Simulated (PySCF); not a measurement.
**NMR problem set**

Isolated molecule, non-relativistic, a single conformation, equivalent nuclei averaged. B3LYP/pcJ-1 coupling constants; σ from GIAO-PBE0/pcSseg-1; coordinates at the GFN2-xTB level; PySCF.

Scale: TMS for ¹H (σref 31.72) and ¹³C (σref 186.93) (reference shieldings calculated alike). Multiplet labels drop J under 1 Hz and among equivalent protons, and merge close values. Unscaled 3J(H,H) run several per cent high. Splittings of carbon signals by F and P are missing where no couplings were computed. Where no couplings were computed, multiplicities follow the n + 1 count of equivalent neighbours, and m marks all less simple cases (inequivalent or close neighbours, rings, F or P nearby). Shifts are as computed. Against solution values, carbons near 30 ppm lie about +3 ppm off and those near 130 ppm about +5 ppm; carbons on Cl a further +6 ppm (rms about the fit 2.1 ppm; single classes can miss by 10 ppm). Of 1328 compounds with measured shifts, 309 miss one by over three times the rms of a fit or turn the order of signals round; such compounds aren't used in these exercises. Signals without a measured value on file couldn't be tested in this way; 1H shifts scatter by 0.2 ppm about their fit, and single ones miss by 0.5 ppm. Carbons bonded to Cl come out too deshielded.

(1) C5H7F. ¹H NMR (400 MHz, computed): δ 6.75 (m, 1H), 4.96 (m, 1H), 2.07 (d, 3H), 1.51 (m, 1H), 1.31 (m, 1H). ¹³C{¹H} NMR (computed): δ 130.2 (CH), 128.8 (C), 70.8 (CH), 21.2 (CH3), 13.1 (CH2). Identify the compound.

(2) C4H4Cl2O3. ¹H NMR (600 MHz, computed): δ 6.09 (d, 1H), 4.80 (m, 1H), 4.70 (m, 1H), 4.52 (m, 1H). ¹³C{¹H} NMR (computed): δ 158.1, 87.3, 79.7, 66.6. Give a structure.

(3) C5HN3. ¹H NMR (500 MHz, computed): δ 6.51 (s, 1H). ¹³C{¹H} NMR (computed): δ 135.1 (CH), 118.4 (C), 117.4 (C), 116.0 (C), 111.0 (C). Give a structure.

Answers

(1) `[C@H]1(F)/C(=C/C)C1`. The formula gives 2 degrees of unsaturation (1 ring in the answer). 5 carbon signals for 5 carbons: no two carbons are equivalent. Carbon types of the structure: 1 × C, 2 × CH, 1 × CH2, 1 × CH3, which accounts for all hydrogens. δC 130.2: alkene CH; the olefinic region. δC 128.8: fully substituted alkene carbon; an sp2 carbon of a C=C bond. δC 70.8, 13.1: three-membered-ring carbon. δH 6.75: hydrogen on an alkene CH; olefinic region.

The data come from this structure; uniqueness wasn't tested. Such data don't tell enantiomers apart.

(2) SMILES O=C1OC[C@H](C(Cl)Cl)O1. Rings plus π bonds: 2 (1 ring in the answer). 4 carbon signals for 4 carbons: no two carbons are equivalent. Carbon types of the structure: 1 × C, 2 × CH, 1 × CH2, which accounts for all hydrogens. δC 158.1: carbonate carbon; lone-pair donation from the attached heteroatom keeps it upfield of a ketone carbonyl. δC 87.3: sp3 CH bonded to 2 Cl; 2 electronegative neighbours deshield it. δC 79.7: sp3 CH bonded to O; deshielded by the electronegative neighbour. δC 66.6: sp3 CH2 bonded to O; the inductive effect lowers its shielding.

This is the structure that produced the data. Such data don't tell enantiomers apart.

(3) SMILES N#CC=C(C#N)C#N. Rings plus π bonds: 7 (no ring in the answer). 5 carbon signals for 5 carbons: no two carbons are equivalent. Carbon types of the structure: 4 × C, 1 × CH, which accounts for all hydrogens. δC 135.1: alkene CH; as expected for a trigonal carbon in a double bond. δC 118.4, 117.4, 116.0: nitrile carbon; typical of a nitrile. δC 111.0: fully substituted alkene carbon; an sp2 carbon of a C=C bond. δH 6.51: hydrogen on an alkene CH; attached to an sp2 carbon and in the plane of the double bond.

The shifts were computed for this structure.

Wall times: PBE0/pcSseg-1 NMR shielding (3 runs, 9 to 13 atoms), 14 to 27 s each; B3LYP/pcJ-1 indirect spin-spin coupling (9 atoms), 49 s. They ran on one thread of various Arm Neoverse processors. Each time covers all that its run computed. The hosts were shared with other jobs.
